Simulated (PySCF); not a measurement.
How methods differ on the excitation energy of Rn²⁺

Rn²⁺ [Xe] 4f14 5d10 6s2 6p4 (3P) → Rn²⁺ [Xe] 4f14 5d10 6s2 6p3 7s1 (5S), as a difference of total energies. Computed with PySCF 2.14 in aug-cc-pwCVTZ-DK3, with the spin-free X2C one-electron Hamiltonian (Gaussian nucleus). Correlated levels: valence: [Xe] 4f14 5d10 frozen; valence and next inner shell: [Kr] 4d10 4f14 frozen. The calculations carry no spin-orbit coupling.

```json
{"method": "UHF", "excitation energy (cm⁻¹)": "98519"}
{"method": "LDA", "excitation energy (cm⁻¹)": "102390"}
{"method": "PBE", "excitation energy (cm⁻¹)": "100710"}
{"method": "PBE0", "excitation energy (cm⁻¹)": "102070"}
{"method": "MP2 (valence)", "excitation energy (cm⁻¹)": "100180"}
{"method": "SCS-MP2 (valence)", "excitation energy (cm⁻¹)": "102170"}
{"method": "SCS-MP2 (valence and next inner shell)", "excitation energy (cm⁻¹)": "102060"}
```

Question: Estimate what r2SCAN gives.

Answer: 104290 cm⁻¹, closest to LDA among the rows shown.

Question: Estimate what MP2 (valence and next inner shell) gives.

Answer: 100460 cm⁻¹, closest to PBE among the rows shown.

Spin-orbit coupling is strong in these open shells (close to jj coupling). The scalar numbers leave it out and a first-order estimate fails, so it can dominate the gap to the real levels.

The promoted electron is Rydberg-like, and one or two diffuse shells describe it only roughly, which tends to raise the upper state.
